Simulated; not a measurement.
A geometry optimisation was started from the structure below. Hf3O, start arrangement: planar ring, atoms in the order Hf-Hf-Hf-O.

```xyz
4

Hf     2.1502     0.0000     0.0000
Hf     0.0000     2.1502     0.0000
Hf    -2.1502     0.0000     0.0000
O      0.0000    -2.1502     0.0000
```
Charge 0, spin multiplicity 1.

Q: Describe the outcome of relaxing it with PBE0-D3(BJ)/def2-TZVP with def2 ECPs, restricted as run.

A: After 10 energy evaluations the energy has fallen by 228.3 kcal/mol and the atoms rearrange to a network that is planar, 5 bonds (1 Hf with 2 neighbours, 2 Hf with 3 neighbours, 1 O with 2 neighbours). Against the start: Newly counted as bonds: Hf1–Hf3 (4.30 → 2.85 Å), Hf1–O4 (3.04 → 1.91 Å), Hf3–O4 (3.04 → 1.91 Å). The end point (C2v): first-order saddle, 50i cm⁻¹. The lowest imaginary mode moves mainly O4. The symmetry of the start probably held the run here.
Followed downhill from there, the structure relaxes by a further 0.90 kcal/mol and now the bonds are those of the previous point: three-dimensional, 5 bonds (1 Hf with 2 neighbours, 2 Hf with 3 neighbours, 1 O with 2 neighbours) (now against before: Hf1–Hf3 2.73 against 2.85 Å; the other two Hf–Hf bonds 2.78 against 2.76 Å; Hf–Hf–Hf–O torsions 26/141° against 0/180°). The end point (Cs): minimum.

Final geometry:
```xyz
4

Hf     1.3664    -0.3047    -0.2164
Hf     0.0000     2.0908     0.1557
Hf    -1.3664    -0.3047    -0.2164
O      0.0000    -1.4813     0.4593
```

Spin–orbit coupling is left out, which matters for heavy atoms. The multiplicity was held at 1; other spin states were not compared, and one may lie lower. Bonds are judged by distance (1.2 times the sum of covalent radii, 1.32 for bridging hydrogen, 1.5 where pieces are held stiffly; atoms across a flat four-ring of two O, N, S or halogen bridges, and doubly bridged s-block atoms, are not joined).
